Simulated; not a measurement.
Li+, 2 electrons, occupied as [He].

Method: Dirac Kohn-Sham, BLYP, spin-unpolarised, spherical densities, point nucleus; speed of light set to 171.295 atomic units (1.25 times the physical value, a model run); computed with a radial shooting solver on a logarithmic mesh with Libxc functionals.

Energy parts (hartree):
part                     energy
total                  -7.27995
kinetic                 7.24001
electron-nucleus      -16.11578
Hartree                 3.28142
exchange-correlation   -1.68560

Orbitals (lengths in bohr, moments of r in powers of bohr; <r^-3> diverges for s and p1/2; r(90%) holds 90 % of the orbital's charge):
| orbital | occ. | eigenvalue (hartree) | r(90%) | <r^-3> | small-component weight |
|---|---|---|---|---|---|
| 1s1/2 | 2 | -2.23130 | 1.05 | - | 6.17e-05 |

The highest occupied level is 1s1/2 at -60.717 eV. The density falls to 0.001 e/bohr^3 at r = 1.86 bohr.

Cost: the calculation behind this took 0.01 s of wall time on one thread (processor not recorded).
